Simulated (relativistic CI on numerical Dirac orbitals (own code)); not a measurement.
What each ingredient does to the levels of Fr LVI

Base calculation: Dirac-Coulomb-Breit CI, orbitals from a KLI potential per configuration, model QED (radiative potential, 1s self-energy scaled to tabulated hydrogen-like ionisation energies), unscaled Slater integrals.

CI space (outside the closed core [Ar] 3d10): 4s2 4p2, 4s 4p3, 4s2 4p 4d, 4p4, 4s2 4d2, 4s2 4p 4f, 4s 4p2 4d, 4s2 4f2, 4s 4p2 4f, 4p2 4d2, 4s2 4d 4f, 4p3 4d, 4s 4p 4d2, 4p2 4f2, 4p3 4f, 4s 4p 4d 4f. Levels of other configurations are missing.

Variants: (1) valence Slater integrals scaled by 0.9; (2) configuration mixing switched off. Shifts of the energy above 4s2 4p2 3P_0, in eV, for the lowest level and the first level of each name with at least 55 % of one term (blank where a level changes its place among those of its configuration and J or its character, or is not in the variant):

```tsv
Level	Base	Δ(1)	Δ(2)
4s2 4p2 3P_0	0.000	0.000	0.000
4s2 4p2 3P_1	223.878	+0.745	+0.200
4s2 4p2 1D_2	229.374	+0.225	+0.575
4s2 4p 4d 3F°_2	423.898	+1.460	-0.089
4s2 4p2 3P_2	457.469	+0.676	+1.518
4s2 4p2 1S_0	469.318	-0.451	+2.155
4s 4p3 3D°_3	586.273	+1.334	+1.440
4s 4p3 3P°_0	593.661	+0.767	+3.095
4s 4p3 1D°_2	605.922	-0.205	+5.200
4s2 4p 4d 3P°_0	671.702	-0.336	-2.480
4s2 4p 4f 3G_3	700.338	+0.986	+1.628
4s2 4p 4d 3F°_4	703.063	+1.515	+0.246
4s2 4p 4d 3D°_3	726.534	-0.967	-0.395
4s2 4p 4d 1P°_1	730.352	-1.211	+0.350
4p4 3P_2	736.559	+1.670	+8.061
4s 4p2 4d 5D_0	768.962	+2.897	-2.812
4s 4p2 4d 3P_0	823.097	-1.669	+2.222
4s 4p2 4d 3G_5	828.378	+1.952	-0.659
```

At this charge energies of transitions that change n are usually good to better than 1 %, and those within a shell (Δn = 0) to a few per cent.

Ionisation energy from the two ground configurations alone: base 3556.1 eV. The NIST ASD value (theoretical) is 3556 eV.

LS names give the leading component of a level, which can be under half, so a name can repeat, a term be missing and a line seem to break the LS rules.

Timing: 3 timed runs behind this took 0.65 to 0.66 s of wall time each, on one thread (processor not recorded).
